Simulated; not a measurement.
Reaction (hydrogenolysis of the Sn–N bond): `C[N](C)[SnH]([OH])[F]` + H₂ → `[OH][SnH2][F]` + dimethylamine

Gas-phase electronic energies from the program, PBE0-D4/def2-TZVP geometries. CCSD(T)/CBS is the MP2 limit (def2-TZVPP, def2-QZVPP) plus CCSD(T) − MP2 in def2-TZVPP, frozen cores. This one scheme is used for every species. DFT in def2-TZVPP. B3LYP here is the variant with VWN-RPA as its local correlation; programs differ in this. Elements past krypton have def2 core potentials. For Sn outer-core shells are correlated without core-valence functions, which leaves a few kJ/mol of doubt a bond. Each species was taken in one conformer, which may not be the lowest.

CCSD(T)/CBS gives -8.6 kJ/mol.

Q: Another level gave -24.3 kJ/mol. Which?
A. HF/def2-TZVPP
B. PBE0-D4/def2-TZVPP
C. B3LYP-D4/def2-TZVPP
D. B3LYP/def2-TZVPP

A: B. PBE0-D4 -24.3, B3LYP-D4 -19.1, HF/def2-TZVPP -50.1, B3LYP -35.2 kJ/mol.

Largest T1 diagnostic among the species: 0.014.

In def2-TZVPP, CCSD(T) changes the Hartree–Fock value by +35.0 kJ/mol (the triples alone add +7.5 kJ/mol) and MP2 changes it by +44.6 kJ/mol. The D4 term adds +16.1 kJ/mol with B3LYP and +9.1 kJ/mol with PBE0; it sums over pairs of atoms, weighted by their polarisabilities, and B3LYP, whose exchange is more repulsive, gets the larger term.

CCSD(T)/CBS has its own doubt, a few kJ/mol and more with outer-core shells, so smaller differences from it don't rank the levels.

Wall times of runs on species here (2 to 10 atoms): CCSD(T)/def2-QZVPP single point, 0.15 s; PBE0-D4/def2-TZVP vibrational analysis (3 runs), 0.15 to 67 s each. They ran on 2 threads of AMD EPYC 7R13 (where recorded). Some hosts were shared, so the times are rough. The program was a development build.
